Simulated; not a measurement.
The numbers below are computed, except where a source is named.
Ionisation of the dubnium ion Db+, [Rn] 5f14 6d2 7s2, to Db2+, [Rn] 5f14 6d2 7s1, under several functionals. Dirac Kohn-Sham, spin-unpolarised, spherical densities, finite nucleus; open shells fill j = l - 1/2 first; a radial shooting solver on a logarithmic mesh with Libxc functionals.

functional                               E(Db+) (hartree)  Exc (hartree)  IE (eV)  -e(HOMO) (eV)  <r> HOMO (bohr)  IE error (eV)
Wu-Cohen GGA                                  -39716.7123      -614.6328   16.840         11.271            2.211         +2.840
HCTH/407                                      -39737.3800      -635.8406   16.762         11.369            2.196         +2.762
exchange-only LDA                             -39688.5241      -586.1972   15.968         10.237            2.238         +1.968
B86b exchange with PBE correlation            -39721.2702      -619.2290   16.802         11.207            2.217         +2.802
LDA (Slater exchange, VWN5 correlation)       -39699.9968      -597.7718   17.087         11.494            2.207         +3.087
exchange-only PBE                             -39712.2616      -610.1324   15.995         10.233            2.250         +1.995
XLYP                                          -39722.3334      -620.2863   16.766         11.093            2.224         +2.766
AM05                                          -39701.0877      -598.8759   16.761         11.223            2.208         +2.761

NIST Atomic Spectra Database: 14 eV (theoretical). Closest: exchange-only LDA. The Delta-SCF values span 1.12 eV, the total energies 48.86 hartree. The highest occupied level is 6d3/2. Spin polarisation and multiplet splitting are left out, so open shells lie too high by an amount that depends on their filling.

Beside tabulated values, note that spin-unpolarised runs miss the spin-polarisation part of the exchange energy of open shells.

Cost: 16 timed runs behind this took 0.23 to 0.24 s of wall time each (median 0.23 s), on one thread (processor not recorded).
